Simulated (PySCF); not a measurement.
Species: Rh(C5H4CCH)(CO)2, C₉H₅O₂Rh (singlet state).
Bonds: Rh1–C2, Rh1–C5, Rh1–C6, Rh1–C7, Rh1–C8, Rh1–C14, Rh1–C16, C2–C3, C2–C5, C2–C8, C3–C4, C5–C6, C6–C7, C7–C8, C14–O15, C16–O17. Hydrogens: H9 on C4; H10 on C5; H11 on C6; H12 on C7; H13 on C8.

Computed by this run: PySCF, PBE0-D3(BJ)/def2-SVP geometry optimisation, gas phase, def2 core potentials past Kr; density fitting, grid level 1; the optimiser is geomeTRIC in internal coordinates, started from a GFN2-xTB structure with every atom displaced at random (about 0.03 Å).

Step 0: E = -16489.7684 eV
```
atom  x, y, z in Å  |  force x, y, z in eV/Å
Rh1     0.1167    0.4797   -1.0287   -2.617   1.608   0.218
C2     -0.0786   -0.7360    0.8582    1.105   0.989  -0.244
C3     -0.2278   -2.1251    1.0077    0.772   2.482  -0.458
C4     -0.1591   -3.2923    1.2243   -0.596  -2.655   0.511
C5     -1.1488    0.1930    0.7586    0.552   1.190   1.354
C6     -0.6183    1.5503    0.9204    1.675  -1.848   0.072
C7      0.8217    1.4288    0.9433   -1.892   0.613   0.370
C8      1.1851    0.0635    0.8183   -8.068   1.167  -0.445
H9     -0.3431   -4.3165    1.4492    0.239  -0.470   0.017
H10    -2.1911   -0.0528    0.9463   -0.154  -0.133  -0.554
H11    -1.2162    2.4186    1.1291   -0.174   0.581  -0.285
H12     1.5100    2.2363    1.1574    0.189   0.281  -0.288
H13     2.0456   -0.3236    0.9621    6.643  -2.853   0.786
C14     1.3200    0.5749   -2.3183    4.493  -1.046  -3.908
O15     2.1453    0.5279   -3.1699   -2.664   0.547   2.566
C16    -1.2171    0.6738   -2.3572   -0.860  -0.656  -1.642
O17    -1.9728    0.6989   -3.2403    1.355   0.203   1.929
```

Step 1: E = -16490.7694 eV
```
atom  x, y, z in Å  |  force x, y, z in eV/Å
Rh1     0.0868    0.4927   -1.0261   -0.789   0.897  -0.423
C2     -0.1004   -0.7204    0.8895    0.303   0.216  -0.017
C3     -0.2099   -2.1283    1.0265    0.451  -0.290   0.053
C4     -0.1599   -3.3319    1.2087   -0.503   0.322  -0.032
C5     -1.1585    0.2342    0.8033   -0.094   0.086   0.572
C6     -0.6139    1.5653    0.9130    0.093  -0.371   0.282
C7      0.7833    1.4479    0.9484    0.032   0.172   0.258
C8      1.1202    0.0558    0.8518   -0.240  -0.599   0.510
H9     -0.2809   -4.3871    1.3809    0.187   0.027  -0.050
H10    -2.2123   -0.0043    0.9431   -0.045  -0.057  -0.426
H11    -1.2002    2.4698    1.0657    0.038   0.062  -0.296
H12     1.4861    2.2647    1.1141    0.025  -0.030  -0.250
H13     2.0994   -0.3918    0.9950    0.181   0.087  -0.209
C14     1.3714    0.5307   -2.3492    0.823  -0.424  -0.471
O15     2.1718    0.5274   -3.1786   -0.592   0.146   0.556
C16    -1.2203    0.6580   -2.3416    0.266  -0.367  -0.143
O17    -1.9912    0.7167   -3.1841   -0.135   0.123   0.086
```

Question: Estimate the geometry and energy of step 2. (The exact step hangs on the optimiser's Hessian estimate; all steps are aligned on step 1, rigid shifts and turns removed.)

Answer: E = -16490.8731 eV, largest force 0.697 eV/Å
```
atom  x, y, z in Å  |  force x, y, z in eV/Å
Rh1     0.0754    0.4978   -1.0144   -0.399   0.503  -0.272
C2     -0.0924   -0.7078    0.9145   -0.037  -0.040   0.019
C3     -0.1966   -2.1167    1.0352    0.298  -0.258  -0.001
C4     -0.1819   -3.3240    1.1829   -0.328   0.209  -0.017
C5     -1.1642    0.2381    0.8212    0.217   0.011   0.350
C6     -0.6098    1.5638    0.9152   -0.149   0.020   0.228
C7      0.7865    1.4568    0.9571    0.097  -0.131   0.101
C8      1.1211    0.0577    0.8787    0.233  -0.246   0.405
H9     -0.2750   -4.3875    1.3093    0.115   0.018  -0.019
H10    -2.2223   -0.0085    0.9036    0.019  -0.019  -0.261
H11    -1.1905    2.4797    1.0159    0.022   0.023  -0.206
H12     1.4944    2.2759    1.0771   -0.003  -0.009  -0.158
H13     2.1189   -0.3830    0.9916   -0.209   0.180  -0.179
C14     1.3863    0.5037   -2.3244   -0.222  -0.159   0.321
O15     2.1846    0.5172   -3.1409    0.249   0.031  -0.235
C16    -1.2323    0.6330   -2.3240    0.313  -0.180   0.021
O17    -2.0306    0.7033   -3.1383   -0.216   0.046  -0.097
```

The energy changes by -0.1037 eV. The first-order estimate −F·Δx gives -0.1468 eV and the mean of the old and new forces, exact on a quadratic surface, -0.1053 eV. The step makes an angle of 68° with the force vector and moves no atom by more than 0.072 Å.

The cost below is that of the whole optimisation. On Intel Xeon Platinum 8488C, one thread, shared host with 96 logical CPUs at a one-minute load of 35, this took 6.0 min wall and 1.1 GiB of memory at its peak.
